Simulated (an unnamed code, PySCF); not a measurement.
Gas-phase reaction R1 + R2 → P1 + P2, each structure at its B3LYP-D3(BJ)/def2-TZVP stationary point, reached from a drawn start (curvature not checked).
P1, H2O (SMILES O) (charge 0, multiplicity 1, Z-matrix in Å and degrees):
```
O
H 1 0.9627
H 1 0.9627 2 105.24
```
R1, OH (SMILES [OH]) (charge 0, multiplicity 2):
```xyz
2

O      0.00000     0.00000     0.48836
H      0.00000     0.00000    -0.48836
```
R2, C2H6O (SMILES COC) (charge 0, multiplicity 1):
```xyz
9

C      1.16843     0.05595    -0.08347
O     -0.03586     0.25604    -0.78782
C     -1.17244    -0.02751    -0.00407
H      1.27191    -0.98634     0.24717
H      1.23029     0.70659     0.79926
H      1.98681     0.29679    -0.76030
H     -1.17891    -1.07371     0.33030
H     -2.04980     0.15288    -0.62337
H     -1.22053     0.61921     0.88240
```
P2, C2H5O (SMILES [CH2]OC) (charge 0, multiplicity 2):
| atom | x (Å) | y (Å) | z (Å) |
|---|---|---|---|
| C | 0.9914 | -0.0257 | -0.2383 |
| O | -0.0929 | 0.7510 | 0.2488 |
| C | -1.2480 | 0.0742 | 0.4370 |
| H | 0.7340 | -0.4907 | -1.1955 |
| H | 1.8310 | 0.6516 | -0.3775 |
| H | 1.2614 | -0.8043 | 0.4807 |
| H | -1.4039 | -0.8491 | -0.1094 |
| H | -2.0730 | 0.6931 | 0.7542 |

P less R. No zero-point or thermal terms; singlets are restricted closed shells; open shells are unrestricted; no spin–orbit coupling.

Correlated levels freeze the cores.

The values were computed with the unnamed code; PySCF for the D3/D4 terms. No computed number here is a measurement.

```json
[
 {"level": "HF/cc-pVDZ", "reaction energy (kJ/mol)": "-16.3"},
 {"level": "SVWN5/def2-TZVPP", "reaction energy (kJ/mol)": "-137.7"},
 {"level": "PBE-D4/def2-TZVPP", "reaction energy (kJ/mol)": "-105.3"},
 {"level": "BLYP-D4/def2-TZVPP", "reaction energy (kJ/mol)": "-98.5"},
 {"level": "B3LYP-D3(BJ)/def2-TZVPP", "reaction energy (kJ/mol)": "-89.6"},
 {"level": "CAM-B3LYP-D4/def2-TZVPP", "reaction energy (kJ/mol)": "-91.6"},
 {"level": "B2PLYP-D3(BJ)/def2-TZVPP", "reaction energy (kJ/mol)": "___"},
 {"level": "MP2/cc-pVQZ", "reaction energy (kJ/mol)": "___"},
 {"level": "CCSD(T)/cc-pVTZ", "reaction energy (kJ/mol)": "___"}
]
```

Q: What belongs in the gaps?

A: 
- B2PLYP-D3(BJ)/def2-TZVPP, reaction energy (kJ/mol): -90.3
- MP2/cc-pVQZ, reaction energy (kJ/mol): -104.4
- CCSD(T)/cc-pVTZ, reaction energy (kJ/mol): -82.0
